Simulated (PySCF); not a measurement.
Two species compared at the same levels of theory.

First species: InH2(NH2).
Z-matrix (Å and degrees, PBE0-D3(BJ)/def2-SVP geometry), rows numbered from 1:
```
In
H   1  1.7216
H   1  1.7214  2  129.40
N   1  2.0175  2  115.24  3  -179.72
H   4  1.0132  1  124.62  2  -178.82
H   4  1.0133  1  124.42  2    -1.41
```

Second species: C₃H₄O₂.
SMILES with atom numbers: `[CH2:1]=[CH:2][O:3][CH:4]=[O:5]` (hydrogens: H6, H7 on C1; H8 on C2; H9 on C4)

Levels: B3LYP/def2-SVPD for dipole moment, HOMO energy, LUMO energy, HOMO–LUMO gap and static isotropic polarisability; TDDFT B3LYP/def2-SVPD for lowest singlet excitation; TDA B3LYP/def2-SVPD for lowest triplet excitation (Tamm–Dancoff); ΔSCF B3LYP/def2-SVPD for vertical ionisation energy; PBE0-D3(BJ)/def2-SVP for rotational constant A and rotational constant C. Geometries: PBE0-D3(BJ)/def2-SVP. Each species is one conformer at its optimised geometry, gas phase (atoms past krypton carry core potentials, spin–orbit coupling is left out); the electronic structure was computed with PySCF and density fitting.

The conformers computed, where there is a choice (atom-mapped SMILES and torsion angles):
- `[CH2:1]=[CH:2][O:3][CH:4]=[O:5]`: C1–C2–O3–C4 -179°, C2–O3–C4–O5 -1°

```json
{"property": "dipole moment", "column X": "0.37 D", "column Y": "1.72 D"}
{"property": "HOMO energy", "column X": "-6.78 eV", "column Y": "-7.45 eV"}
{"property": "LUMO energy", "column X": "-1.41 eV", "column Y": "-1.16 eV"}
{"property": "HOMO–LUMO gap", "column X": "5.37 eV", "column Y": "6.29 eV"}
{"property": "lowest singlet excitation", "column X": "4.91 eV", "column Y": "5.65 eV"}
{"property": "lowest triplet excitation (Tamm–Dancoff)", "column X": "3.85 eV", "column Y": "4.11 eV"}
{"property": "static isotropic polarisability", "column X": "50.3 au", "column Y": "47.5 au"}
{"property": "vertical ionisation energy", "column X": "9.30 eV", "column Y": "9.94 eV"}
{"property": "rotational constant A", "column X": "80.379 GHz", "column Y": "20.938 GHz"}
{"property": "rotational constant C", "column X": "7.198 GHz", "column Y": "2.764 GHz"}
```

**Question.** Which column belongs to which species?

**Answer.** Column X is the first species and column Y the second. The first has 6 atoms and 60 electrons, the second 9 and 38.

**Question.** How does each property change from the first species to the second?

**Answer.** dipole moment +1.35 D; HOMO energy -0.67 eV; LUMO energy +0.25 eV; HOMO–LUMO gap +0.92 eV; lowest singlet excitation +0.74 eV; lowest triplet excitation (Tamm–Dancoff) +0.26 eV; static isotropic polarisability -2.8 au; vertical ionisation energy +0.64 eV; rotational constant A -59.441 GHz; rotational constant C -4.434 GHz.

On the first: The dipole matches unit charges of opposite sign 0.08 Å apart (1 e·Å = 4.8032 D). The polarisability is 7.45 Å³ as a volume (1 au = 0.148185 Å³). Atoms past krypton carry effective core potentials; spin–orbit coupling is left out.

On the second: No computed singlet falls in the visible range (750 to 380 nm, 1.65 to 3.26 eV); S1 lies 2.39 eV above its blue end. The polarisability is 7.04 Å³ as a volume (1 au = 0.148185 Å³), or 1.25 au for each of the 38 electrons.

Wall times with 6 to 9 atoms in the input: PBE0-D3(BJ)/def2-SVP geometry optimisation (2 runs), 9.8 to 24 s each; TDDFT B3LYP/def2-SVPD (2 runs), 7.8 to 32 s each. They ran on one thread (processor not recorded). Each time covers all that its run computed.
